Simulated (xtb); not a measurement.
C₆H₁₄N (SMILES CC(C)[N]C(C)C), doublet, geometry from GFN2-xTB; GFN-FF run with xtb.

Input for xtb:
```
$ xtb mol.xyz --gfnff --uhf 1 --json

# file mol.xyz
21

C      1.96947694     1.05432137     0.54530819
C      1.17697273    -0.25046949     0.30043044
C      2.04005268    -1.22158583    -0.51083150
N      0.01886274     0.06917436    -0.43041725
C     -1.20162817     0.16005189     0.26216668
C     -2.00560650     1.34790849    -0.27517439
C     -1.99417056    -1.14487901     0.01816032
H      2.19752535     1.52100643    -0.40856446
H      1.37713699     1.74408608     1.14180353
H      2.89349561     0.82819403     1.07115371
H      0.94677333    -0.69003066     1.29210351
H      1.51147537    -2.16124626    -0.64982481
H      2.97724953    -1.41420536     0.00556632
H      2.24630767    -0.79444006    -1.48770249
H     -1.06288572     0.26421772     1.35739326
H     -2.98598019     1.38218787     0.19365319
H     -2.12192655     1.25057648    -1.35047327
H     -1.48003014     2.27656372    -0.06770443
H     -1.44546084    -1.99464657     0.41723600
H     -2.13362200    -1.28665697    -1.04960668
H     -2.96268030    -1.08191145     0.50752885
```

It wrote (shortened):

```
   ID    Z sym.   atoms
    1    6 C      1-3, 5-7
    2    7 N      4
    3    1 H      8-21

           -------------------------------------------------
          |                Calculation Setup                |
           -------------------------------------------------

          ==================== Thresholds ====================
          CN  :   150.00000
          rep :   500.00000
          disp:  2500.00000
          HB1 :   250.00000
          HB2 :   450.00000

          Pauling EN used:
          Z : 1  EN :  2.20
          Z : 6  EN :  2.55
          Z : 7  EN :  3.04
          electric field strengths (au): 0.000

           -------------------------------------------------
          |           Force Field Initialization            |
           -------------------------------------------------

          distances ...
          ----------------------------------------
          generating topology and atomic info file ...
          pair mat ...
          computing topology distances matrix with Floyd-Warshall algo ...
          making topology EEQ charges ...
          #fragments for EEQ constrain: 1
          ----------------------------------------
          generating topology and atomic info file ...
          pair mat ...
          computing topology distances matrix with Floyd-Warshall algo ...
          making topology EEQ charges ...
          #fragments for EEQ constrain: 1
          rings ...
          # BATM   162
          # H in HB   0
          doing iterative Hueckel for 1 subsystem(s) ...

  atom   neighbors  erfCN metchar sp-hybrid imet pi  qest     coordinates
    1  C       4    3.49   0.00         3    0    0  -0.057    3.721772    1.992379    1.030483
    2  C       4    3.49   0.00         3    0    0   0.044    2.224156   -0.473319    0.567731
    3  C       4    3.49   0.00         3    0    0  -0.057    3.855141   -2.308463   -0.965332
    4  N       2    1.95   0.00         2    0    0  -0.265    0.035645    0.130721   -0.813371
    5  C       4    3.49   0.00         3    0    0   0.044   -2.270748    0.302454    0.495423
    6  C       4    3.49   0.00         3    0    0  -0.057   -3.790047    2.547178   -0.520004
    7  C       4    3.49   0.00         3    0    0  -0.057   -3.768436   -2.163508    0.034318
    8  H       1    0.97   0.00         0    0    0   0.030    4.152721    2.874286   -0.772075
    9  H       1    0.97   0.00         0    0    0   0.030    2.602412    3.295845    2.157696
[...]
           -------------------------------------------------
          |                   G F N - F F                   |
          |          A general generic force-field          |
          |                  Version 1.0.3                  |
           -------------------------------------------------
          Number of HB bonds (bound hydrogen)     0
          Number of HB bonds (unbound hydrogen)   0
          Number of XB bonds                      0

         :::::::::::::::::::::::::::::::::::::::::::::::::::::
         ::                     SUMMARY                     ::
         :::::::::::::::::::::::::::::::::::::::::::::::::::::
         :: total energy              -3.117729720795 Eh    ::
         :: gradient norm              0.049605309138 Eh/a0 ::
         ::.................................................::
         :: bond energy               -3.260891988650 Eh    ::
         :: angle energy               0.000918483000 Eh    ::
         :: torsion energy             0.002057997554 Eh    ::
         :: repulsion energy           0.175687174838 Eh    ::
         :: electrostat energy        -0.023468700769 Eh    ::
         :: dispersion energy         -0.011772953350 Eh    ::
         :: HB energy                  0.000000000000 Eh    ::
         :: XB energy                  0.000000000000 Eh    ::
         :: bonded atm energy         -0.000259733419 Eh    ::
         :: external energy            0.000000000000 Eh    ::
         :: add. restraining           0.000000000000 Eh    ::
         :: total charge               0.000000000000 e     ::
         :::::::::::::::::::::::::::::::::::::::::::::::::::::

           -------------------------------------------------
          |                Property Printout                |
           -------------------------------------------------

molecular dipole:
                 x           y           z       tot (Debye)
 q only:       -0.011      -0.042       0.259       0.668

           -------------------------------------------------
          | TOTAL ENERGY               -3.117729720795 Eh   |
          | GRADIENT NORM               0.049605309138 Eh/α |
           -------------------------------------------------
########################################################################
[WARNING] Runtime exception occurred
-1- gfnff_setup: Could not read topology file.
########################################################################

normal termination of xtb
```
